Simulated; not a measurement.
Results at the PBE0-D4/def2-TZVP geometry: size of the dipole moment (PBE/def2-TZVPP) 1.04 D; HOMO–LUMO gap (B3LYP/def2-TZVPP) 7.03 eV; HOMO–LUMO gap (PBE/def2-TZVPP) 5.42 eV.

Each molecule was computed in one conformer, which needn't be the lowest.

Task: Which molecule gave them?
A. `CB1NC(N)N1`
B. `CC(=N)C#N`
C. `[NH2][AlH][BH]F`
D. `CC1(F)C=C1`

Result: A. The others give `CC1(F)C=C1`: 2.04, 7.36, 5.29; `CC(=N)C#N`: 4.61, 6.37, 4.19; `[NH2][AlH][BH]F`: 1.07, 4.74, 2.97.

B3LYP here is the variant with VWN-RPA as its local correlation; programs differ in this.

Wall-clock times of runs on species here: PBE0-D4/def2-TZVP vibrational analysis (3 runs), 89 s to 3.4 min each. They ran on 2 threads of AMD EPYC 7B13 or Arm Neoverse V1. Shared hosts; development build.
